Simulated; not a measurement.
Coulomb parameter of the 6d shell of the hassium ion Hs+ in the model configuration [Rn] 5f14 6d6 7s1, as a second difference U = [E(n + 0.5) + E(n - 0.5) - 2 E(n)] / (0.5)^2 with all orbitals relaxed. "Bare": the charge of the atom changes with n. "Screened": the 7s shell takes up the change at fixed total charge, which measures U(6d,6d) + U(7s,7s) - 2 U(6d,7s). Calculated with a radial shooting solver on a logarithmic mesh with Libxc functionals: scalar-relativistic Kohn-Sham, PBE, spin-unpolarised, spherical densities, finite nucleus; Fermi nuclear charge, rms radius 5.97 fm (estimated from 0.836 A^(1/3) + 0.57 fm). Estimate both.

Answer. U(bare) = 9.367 eV, U(screened by 7s) = 0.390 eV, against the Slater integral F0(6d,6d) = 12.365 eV with frozen orbitals.

Timing: 5 timed runs behind this took 0.24 to 0.25 s of wall time each (median 0.25 s), on one thread (processor not recorded).
